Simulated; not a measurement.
# Reading a saddle point

A first-order saddle point of CH9GeN, singlet, PBE0-D4/def2-TZVP, with one imaginary mode of 990i cm⁻¹:

```csv
atom,x (Å),y (Å),z (Å)
Ge1,0.2064,-0.5763,-1.0430
N2,1.3386,0.4747,0.2332
H3,1.4324,-0.9421,-1.9622
H4,-0.3105,-1.9419,-0.5743
H5,-0.6734,0.3067,-1.9332
H6,0.3149,0.5741,0.7297
C7,-1.2561,0.2023,0.8398
H8,2.0326,-0.0641,0.7419
H9,1.7696,1.3132,-0.1445
H10,-1.4874,1.2108,1.2123
H11,-1.2683,-0.4793,1.6994
H12,-2.0988,-0.0783,0.2009
```

Basis: def2-TZVPP and def2-QZVPP; cores frozen in the correlated methods. Filled d shells of the heavier atoms are correlated. The def2 sets are not built for correlating such inner shells, so the correlated values are less sure here. Extrapolation: Hartree–Fock as exp(−7.88 √X), correlation as X^−2.97.

(1) Which contacts change along the imaginary mode, and what lies on either side? (Judge from chemistry; the calculation decides.)

(2) Which side is lower, and how far does the saddle lie above each? (To be estimated.)

The T1 diagnostic stays at or below 0.012.

Answers

(1) By the calculation: The step is GeNH₅ ([NH2][GeH3]) + CH₄ → CH₆Ge ([CH3][GeH3]) + NH₃, with the molecules in contact on both sides. Shortening one way: Ge1–C7, N2–H6; lengthening the same way: Ge1–N2, H6–C7.
| pair | one side (Å) | saddle (Å) | other side (Å) |
| --- | --- | --- | --- |
| Ge1–C7 | 3.95 | 2.51 | 1.95 |
| N2–H6 | 2.74 | 1.14 | 1.01 |
| Ge1–N2 | 1.84 | 2.00 | 3.49 |
| H6–C7 | 1.09 | 1.62 | 4.20 |

(2) Computed: The side with Ge1–N2, H6–C7 short is lower by 8.1 kJ/mol; the saddle lies 264.7 kJ/mol above it and 256.5 kJ/mol above the other (CCSD(T) at an estimated basis limit (MP2 extrapolated from triple and quadruple zeta, plus CCSD(T) − MP2 in triple zeta); electronic energies).

Labels in which every atom is bracketed show which atoms are joined, not bond orders.

For scale, one of the runs: CCSD(T)/def2-TZVPP, 236 basis functions (an equivalent command: `dft run in.yaml --threads 4`). The run took 2.2 min on 4 CPU threads (shared host), with 4.4 GiB of host memory at its peak.
